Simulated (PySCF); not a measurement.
Lowest singlet excitation (eV) of eight silicon and germanium compounds: TDA-PBE beside TDA-PBE0, computed with PySCF for isolated molecules in the bases named; differences from unrounded values. The eight are the first of their class met in an unordered collection, after screening for sound electronic states; none was chosen by its value. Each molecule has one DFT geometry for both levels.

| molecule | basis | TDA-PBE0 | TDA-PBE | difference |
|---|---|---|---|---|
| SiH₂Br₂, SMILES Br[SiH2]Br | def2-SVPD | 6.31 | 5.71 | -0.59 |
| C2H5FO2Si, SMILES O([SiH2]F)C(C)=O | def2-SVPD | 5.84 | 5.55 | -0.29 |
| C₂H₁₀OSi₃, SMILES O[C@@H]1C[Si@H]([SiH3])[SiH2]1 | def2-SVPD | 5.68 | 5.04 | -0.64 |
| CH4Cl2Ge, SMILES [CH3][GeH]([Cl])[Cl] | def2-SVPD | 6.83 | 6.14 | -0.69 |
| CH8O2Si3, SMILES O[Si@H]1[SiH2]O[Si@@H]1C | def2-SVPD | 4.52 | 4.16 | -0.36 |
| C₂H₈FNSi₂, SMILES [SiH3]/C=N\[C@H](F)[SiH3] | def2-SVPD | 4.40 | 4.17 | -0.23 |
| C3H7FSi, SMILES C([SiH2]F)C=C | def2-SVPD | 6.52 | 5.87 | -0.65 |
| C2H10OSi3, SMILES [SiH2]1C[SiH2]O[C@@H]1[SiH3] | def2-SVPD | 6.08 | 5.28 | -0.79 |

TDA-PBE lies below TDA-PBE0 in 8 and above it in 0 of the eight; the mean signed difference is -0.53 and the largest -0.79 eV.
